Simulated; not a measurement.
A nudged elastic band was laid between two geometries of FH + H2O + H6Si2 (13 atoms, charge 0, multiplicity 1).

Theory: UKS revPBE-D4/6-31G* in the program.

```
movable images  : 9
climbing image  : yes
spring          : 5.0 eV/Å²
optimiser       : quadratic models (default)
start path      : through a guess of the saddle point
force threshold : 0.05 eV/Å
iteration limit : 60
end points      : relaxed
```

Initial state:

```xyz
13
Properties=species:S:1:pos:R:3
Si -0.425 -1.056 1.189
H 1.028 -0.684 1.342
H -0.512 -2.442 0.634
H -0.981 -1.083 2.589
Si -1.561 0.538 -0.116
H 1.233 -0.274 -1.407
F 0.513 -0.917 -1.574
H 1.582 1.630 -0.729
O 2.216 0.889 -0.837
H -2.617 1.227 0.709
H -0.626 1.633 -0.565
H -2.227 -0.049 -1.319
H 2.377 0.590 0.084
```

Final state:

```xyz
13
Properties=species:S:1:pos:R:3
Si -0.598 -1.406 0.384
H 2.432 1.672 1.755
H -1.639 -2.372 0.887
H 0.406 -1.206 1.487
Si -1.561 0.625 -0.307
H 1.218 -0.602 -1.573
F 0.163 -2.200 -0.857
H 1.757 1.655 1.432
O 1.245 0.319 -1.237
H -2.973 0.693 0.222
H -0.822 1.807 0.240
H -1.639 0.696 -1.803
H 2.010 0.319 -0.629
```

Problem. Which bonds break or form, and what moves?

Solution. Bonds broken: Si1–H2, H6–F7, H8–O9. Bonds formed: Si1–F7, H2–H8, H6–O9. FH + H2O + H6Si2 becomes FH5Si2 + H2 + H2O.

Problem. Give the energies along the band, and the barrier.

Solution. The run converged. The highest image is number 4 of 0 to 10, 1.14 eV above the first end and 1.91 eV above the last; the last end lies 0.77 eV below the first. Neighbouring images differ by up to 1.3 eV, so the band resolves the path poorly. A vibrational analysis at the climbing image gives one clearly imaginary mode, 999i cm⁻¹: a first-order saddle point. The orbitals stay closed-shell, which can raise the energy where a bond breaks towards radicals; this wasn't checked here.

| image | path coordinate (Å) | energy (eV) | Si1–H2 (Å) | H6–F7 (Å) | H8–O9 (Å) |
| --- | --- | --- | --- | --- | --- |
| 0 | 0.00 | 0.00 | 1.51 | 0.98 | 0.98 |
| 1 | 0.91 | 0.02 | 1.51 | 0.98 | 0.98 |
| 2 | 1.83 | 0.04 | 1.51 | 0.98 | 0.98 |
| 3 | 2.74 | 0.16 | 1.51 | 0.99 | 0.99 |
| 4 | 3.66 | 1.14 | 1.68 | 1.37 | 1.23 |
| 5 | 4.91 | -0.14 | 2.54 | 1.79 | 1.98 |
| 6 | 6.17 | -0.64 | 3.38 | 1.98 | 2.35 |
| 7 | 7.42 | -0.71 | 3.80 | 1.96 | 2.46 |
| 8 | 8.68 | -0.76 | 3.80 | 1.95 | 2.71 |
| 9 | 9.93 | -0.77 | 4.42 | 1.98 | 3.27 |
| 10 | 11.19 | -0.77 | 4.53 | 2.04 | 3.03 |

Problem. What is the geometry of the highest image?

Solution. 
```xyz
13
Properties=species:S:1:pos:R:3
Si -0.317 -0.803 0.710
H 1.138 -0.069 1.105
H -0.327 -2.302 0.630
H -0.537 -0.628 2.218
Si -1.993 0.566 -0.201
H 1.501 0.077 -1.130
F 0.423 -0.770 -1.046
H 1.769 0.349 0.403
O 2.272 0.675 -0.672
H -3.151 0.808 0.728
H -1.360 1.902 -0.495
H -2.518 0.049 -1.509
H 3.099 0.147 -0.741
```

The band took 34 iterations and about 29 core-minutes.

Run time: 15 min on 2 threads of Arm Neoverse V1, with other jobs on the host, peak memory 0.18 GiB.
